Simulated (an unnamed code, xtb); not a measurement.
One start, two levels: TiF3Cl, start shape: seesaw, trans Cl/F.

```xyz
5

Ti     0.3602    -0.2997    -0.0148
Cl     1.2166     1.5157     1.8960
F     -0.3491    -1.8032    -1.5974
F      0.2391     1.3888    -1.5647
F     -1.4668    -0.8016     1.2808
```
Charge 0, spin multiplicity 1.

With GFN2-xTB as run in xtb the first stationary point (minimum) lies 141.4 kcal/mol below the start; the intended bonds are there, in a shape that is tetrahedral; point group C3v.

**Question.** What does PBE0-D3(BJ)/def2-TZVP, restricted (unnamed code) give from the same start?

**Answer.** The same connectivity: the first stationary point (minimum) lies 224.8 kcal/mol below the start; the intended bonds are there, in a shape that is tetrahedral; point group C3v.
Bond lengths (Å): Ti1–Cl2 2.175, Ti1–F3 1.736, Ti1–F4 1.736, Ti1–F5 1.736; angles (°): Cl2–Ti1–F3 109.7, Cl2–Ti1–F4 109.7, Cl2–Ti1–F5 109.7, F3–Ti1–F4 109.2, F3–Ti1–F5 109.2, F4–Ti1–F5 109.2.  Bonds are judged by distance (1.2 times the sum of covalent radii, 1.32 for bridging hydrogen, 1.5 where pieces are held stiffly; atoms across a flat four-ring of two O, N, S or halogen bridges, and doubly bridged s-block atoms, are not joined).
